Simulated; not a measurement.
Species: C₅H₉O, net charge 0, doublet state. SMILES: C([CH]C)CC=O
Geometry: optimised at B3LYP-D3(BJ)/def2-TZVP.

Dipole moments at this geometry, in debye (magnitudes).

```json
[
 {"level": "PBE/def2-TZVPD", "program": "unnamed code", "dipole (D)": "2.67"},
 {"level": "BLYP/def2-TZVPD", "program": "unnamed code", "dipole (D)": "?"},
 {"level": "r2SCAN/def2-TZVPD", "program": "unnamed code", "dipole (D)": "2.77"},
 {"level": "B97M-V/def2-TZVPD", "program": "unnamed code", "dipole (D)": "2.71"},
 {"level": "r2SCANh/def2-TZVPD", "program": "unnamed code", "dipole (D)": "2.82"},
 {"level": "r2SCAN0/def2-TZVPD", "program": "unnamed code", "dipole (D)": "2.88"},
 {"level": "LC-wPBE/def2-TZVPD", "program": "unnamed code", "dipole (D)": "2.91"},
 {"level": "wB97M-V/def2-TZVPD", "program": "unnamed code", "dipole (D)": "2.83"},
 {"level": "CCSD(T)/aug-cc-pVDZ", "program": "unnamed code", "dipole (D)": "?"}
]
```

Complete the blanks.


- BLYP/def2-TZVPD, dipole (D): 2.68
- CCSD(T)/aug-cc-pVDZ, dipole (D): 2.67
